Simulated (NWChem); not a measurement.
Molecule: CH2ClNOSi; SMILES N1=CO[Si@H]1Cl

```xyz
7

Cl     0.0072     1.8388    -0.2626
Si    -0.0771    -0.0174     0.5683
N     -1.1303    -1.2251    -0.1756
C     -0.0167    -1.8004    -0.4557
O      1.1085    -1.1207    -0.0773
H     -0.0363     0.1011     2.0402
H      0.1372    -2.7724    -0.9498
```
Atoms are numbered in this order, from 1.

The geometry was optimised at PBE0/def2-SVP.

### Question
List the 4 lowest vertical singlet excitations from PBE0/6-31+G* (spherical d), full TDDFT (NWChem).

### Answer
```tsv
state	energy (eV)	oscillator strength	leading excitation (squared amplitude)
S1	5.58	0.001	HOMO → LUMO (0.90)
S2	6.34	0.010	HOMO → LUMO+1 (0.88)
S3	6.53	0.037	HOMO−1 → LUMO (0.68)
S4	6.60	0.013	HOMO−1 → LUMO+1 (0.86)
```
